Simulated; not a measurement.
Reactions of C4H6BF (`CB1C=C1CF`).

Computed with an electronic-structure code on PBE0-D4/def2-TZVP structures; ΔE is electronic, products minus reactants. CBS: MP2 limit from def2 TZ/QZ plus the TZ coupled-cluster correction, frozen cores. This one scheme is used for every species, atoms too. Double bonds are as drawn, so ΔE can hold a change between cis and trans. DFT in def2-TZVPP. B3LYP here is the variant with VWN-RPA as its local correlation; programs differ in this. Open shells (•) are unrestricted, without spin–orbit coupling. Spin–orbit coupling would lower the free atoms: a little for B, C, F. For Br outer-core shells are correlated without core-valence functions, so the limit isn't a true one: a few kJ/mol of doubt a bond, and 10 to 20 or more in all where bonds break to atoms. Scalar relativity is left out up to krypton. One conformer a species, not always the lowest.

| reaction | ωB97M-V (kcal/mol) | B2PLYP (kcal/mol) | B3LYP-D4 (kcal/mol) | ωB97X-V (kcal/mol) | CCSD(T)/CBS(def2) (kcal/mol) |
| --- | --- | --- | --- | --- | --- |
| `CB1C=C1CF` → `C=C=C(F)BC` | 15.1 | 12.6 | 10.4 | 16.8 | 13.9 |
| `CB1C=C1CF` → `B/C=C(\F)C=C` | 8.7 | 4.8 | 3.2 | 9.7 | 5.7 |
| `CB1C=C1CF` + `[OH][AlH][OH]` → `[OH][AlH][O]CF` + `CB1C=C1` | 5.8 | 6.1 | 5.8 | 5.3 | 6.8 |
| `CB1C=C1CF` → B• + 4 C• + F• + 6 H• | 1214.8 | 1199.9 | 1210.7 | 1211.3 | 1202.8 |
| `CB1C=C1CF` → `CC1=CB(F)C1` | -45.8 | -46.2 | -45.0 | -45.2 | -48.2 |
| `CB1C=C1CF` + H₂ → `CB1C=C1` + `CF` | -7.5 | -8.6 | -7.4 | -7.6 | -8.1 |
| `CB1C=C1CF` + HBr → `FCBr` + `CB1C=C1` | 9.5 | 9.0 | 9.4 | 9.6 | 9.3 |
| `CB1C=C1CF` → `C/C=C1\CB1F` | -15.6 | -17.5 | -17.9 | -14.8 | -17.6 |
| `CB1C=C1CF` → `CB1C=C1` + `[CH]F` | 91.8 | 92.3 | 92.8 | 93.8 | 91.9 |

Largest T1 diagnostic: 0.018, for `[CH]F`.

Wall-clock times of runs on species here (2 to 12 atoms): PBE0-D4/def2-TZVPP single point (13 runs), 0.05 to 3.3 s each; B97M-V/def2-TZVPP single point (8 runs), 0.15 to 12 s each; PBE0-D4/def2-TZVP vibrational analysis (8 runs), 0.15 s to 2.4 min each; CCSD(T)/def2-TZVPP single point (13 runs), 0.1 s to 4.4 min each. They ran on 2 to 4 threads of various AMD EPYC, Arm Neoverse and Intel Xeon processors (where recorded). Some hosts were shared, and the program was a development build.
